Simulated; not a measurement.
A structure relaxed at PBE-D4/def2-SVP, charge 0, singlet:

```xyz
37

Ti   -0.234   -1.159    0.643
C    -2.034   -1.047    1.727
H    -2.443   -2.080    1.727
H    -2.774   -0.346    1.299
H    -1.774   -0.741    2.764
C     0.294   -3.150    1.008
H    -0.405   -3.848    0.501
H     0.279   -3.346    2.102
H     1.325   -3.330    0.631
O    -0.769    1.033    0.372
C    -0.144    2.037    0.797
C    -0.652    3.410    0.401
C     1.005    1.963    1.661
C     1.491    0.772    2.191
C     2.650    0.745    3.152
O     0.984   -0.395    1.910
H     0.180    4.113    0.192
H    -1.310    3.323   -0.483
H    -1.244    3.842    1.236
H     1.486    2.902    1.969
H     3.044    1.754    3.372
H     3.462    0.116    2.731
H     2.334    0.259    4.098
O    -1.422   -1.502   -0.934
C    -1.468   -1.020   -2.122
C    -2.718   -1.326   -2.907
C    -0.410   -0.287   -2.701
C     0.828   -0.143   -2.039
C     2.027    0.432   -2.752
O     1.020   -0.514   -0.828
H    -2.682   -0.938   -3.941
H    -2.881   -2.423   -2.927
H    -3.590   -0.888   -2.379
H    -0.508    0.063   -3.736
H     1.790    0.779   -3.775
H     2.826   -0.335   -2.804
H     2.436    1.274   -2.157
```

(1) Give its formula, name or SMILES.

(2) Summarise the bond lengths by kind (pairs closer than 1.2 times the sum of covalent radii, bridged metal pairs left out).

## Answers

(1) cis-TiMe2(acac)2 (C₁₂H₂₀O₄Ti).

(2) 8 × C–C 1.39 to 1.52 Å; 4 × O–Ti 1.92 to 2.27 Å; 4 × C–O 1.26 to 1.30 Å; 2 × C–Ti 2.09 to 2.10 Å; 20 × C–H 1.10 to 1.11 Å. The metal has 6 neighbours: C 2.10 Å, C 2.09 Å, O 2.27 Å, O 1.92 Å, O 2.00 Å, O 2.04 Å.

The relaxation made no stability test and no search for a lower SCF solution.

Cost: the PBE-D4/def2-SVP relaxation behind this (37 atoms in its input) took 1.9 min (wall time) on one NVIDIA H100 GPU, with 2 threads of AMD EPYC 7R13. Command: `dft run in.yaml --threads 2 --pin off --events-out ev --progress --plain --max-ram 22528MiB --backend cuda --devices 0, --max-vram 18GiB`. The host and GPU were shared, so the time is rough. The program was a development build.
